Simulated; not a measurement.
Results of a calculation; reference values are marked as such.
All-electron atom: Am38+ in [Kr] 4d10 4f11.

Code: a radial shooting solver on a logarithmic mesh with Libxc functionals. Model: scalar-relativistic Kohn-Sham, BLYP, spin-polarised, spherical densities, finite nucleus; open shells are filled with parallel spins first (spin-orbit coupling, left out, can overturn this in heavy ions); Fermi nuclear charge, rms radius 5.9048 fm.

Energy parts (eV):
total: -805370.46
kinetic: 962401.50
electron-nucleus: -1971495.52
Hartree: 215900.98
exchange-correlation: -12177.41

Orbitals (lengths in bohr, moments of r in powers of bohr; <r^-3> diverges for s and p1/2):
orbital  occ.  eigenvalue (eV)  <r^-3>
1s down     1        -126785.7       -
1s up       1        -126785.7       -
2s up       1        -25102.20       -
2s down     1        -25102.04       -
2p up       3        -20872.62   54570
2p down     3        -20872.46   54570
3s up       1        -7388.441       -
3s down     1        -7384.236       -
3p up       3        -6220.729   13480
3p down     3        -6216.227   13500
3d up       5        -5258.904    1456
3d down     5        -5255.398    1458
4s up       1        -2832.802       -
4s down     1        -2826.626       -
4p up       3        -2439.965    3842
4p down     3        -2434.256    3832
4d up       5        -2067.860   391.3
4d down     5        -2062.213   390.1
4f up       7        -1692.318   92.79
4f down     4        -1685.793   92.60
5s up       0        -1447.826       -
5s down     0        -1444.828       -
5p up       0        -1294.034    1371
5p down     0        -1291.445    1364
5d up       0        -1138.056   139.6
5d down     0        -1135.733   138.9

The highest occupied level is 4f down at -1685.8 eV. Spin moment in Bohr magnetons: 3.

Timing: the run behind this took 0.22 s on one thread (processor not recorded).
